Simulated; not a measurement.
Results of a calculation; reference values are marked as such.
Kinetic energies: the exact non-interacting value of the Kohn-Sham orbitals and orbital-free approximations, in hartree. Species: Th4+ [Rn]; B4+ 1s1; Zn [Ar] 3d10 4s2; Rn [Rn]; Rf3+ [Rn] 5f14 7s1. Code: a radial shooting solver on a logarithmic mesh with Libxc functionals. Model: non-relativistic Kohn-Sham, r2SCAN, spin-polarised, spherical densities, point nucleus; meta-GGA in the generalised Kohn-Sham scheme. Every spin shell is full or empty, so the densities are truly spherical. Functionals are evaluated on that one density, not self-consistently.

[
 {"functional": "exact", "Th4+": "24356.9", "B4+": "12.5002", "Zn": "1778.17", "Rn": "21866.5", "Rf3+": "34334.5"},
 {"functional": "Thomas-Fermi", "Th4+": "23279", "B4+": "11.464", "Zn": "1665.6", "Rn": "20885", "Rf3+": "32884"},
 {"functional": "von Weizsacker", "Th4+": "8292.1", "B4+": "12.500", "Zn": "878.03", "Rn": "7556.4", "Rf3+": "11128"},
 {"functional": "TF + vW/9", "Th4+": "24200", "B4+": "12.853", "Zn": "1763.1", "Rn": "21724", "Rf3+": "34121"},
 {"functional": "TF + vW/5", "Th4+": "24937", "B4+": "13.965", "Zn": "1841.2", "Rn": "22396", "Rf3+": "35110"},
 {"functional": "LC94", "Th4+": "24368", "B4+": "12.789", "Zn": "1776.7", "Rn": "21876", "Rf3+": "34351"},
 {"functional": "APBEK", "Th4+": "24373", "B4+": "12.770", "Zn": "1778.3", "Rn": "21881", "Rf3+": "34356"},
 {"functional": "revAPBEK", "Th4+": "24405", "B4+": "12.881", "Zn": "1782.6", "Rn": "21910", "Rf3+": "34397"},
 {"functional": "Thakkar", "Th4+": "24165", "B4+": "12.814", "Zn": "1768.8", "Rn": "21697", "Rf3+": "34048"},
 {"functional": "Pearson", "Th4+": "24166", "B4+": "12.217", "Zn": "1755.6", "Rn": "21693", "Rf3+": "34077"},
 {"functional": "LKT", "Th4+": "28072", "B4+": "20.338", "Zn": "2193.9", "Rn": "25258", "Rf3+": "39293"},
 {"functional": "PG1", "Th4+": "27250", "B4+": "19.424", "Zn": "2107.5", "Rn": "24509", "Rf3+": "38191"},
 {"functional": "DePristo-Kress", "Th4+": "24313", "B4+": "12.876", "Zn": "1775.2", "Rn": "21828", "Rf3+": "34270"}
]

Run times: 5 timed runs behind this took 0.1 to 0.59 s of wall time each (median 0.42 s), on one thread (processor not recorded).
